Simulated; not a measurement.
Gas-phase electronic energies from the program, PBE0-D4/def2-TZVP geometries. CCSD(T)/CBS adds triple-zeta CCSD(T) − MP2 to the extrapolated MP2 energy (def2 sets, frozen cores). Functionals use def2-TZVPP. Each species was taken in one conformer, which may not be the lowest.

Consider the ligand exchange at a B–C bond: `OBCCO` + `CC(=N)S` → `CC(=N)SBO` + ethanol.

```csv
species,r2SCAN-D4 energy (Eh)
`OBCCO`,-255.73014
`CC(=N)S`,-532.11600
`CC(=N)SBO`,-632.85796
`CCO`,-155.01475
```

Problem. Work out ΔE.

Solution. ΔE = (-632.85796) + (-155.01475) − (-255.73014) − (-532.11600) = -0.02657 Eh = -69.8 kJ/mol. CCSD(T)/CBS gives -65.3 kJ/mol.

Largest T1 diagnostic among the species: 0.014.

In def2-TZVPP, CCSD(T) changes the Hartree–Fock value by −5.8 kJ/mol (the triples alone add −3.1 kJ/mol) and MP2 changes it by −9.5 kJ/mol.

Wall-clock times of runs on species here: CCSD(T)/def2-TZVPP single point (4 runs), 23 s to 5.2 min each. They ran on 2 to 4 threads of AMD EPYC 9R45 or Arm Neoverse V1 (where recorded). Some shared hosts; development build.
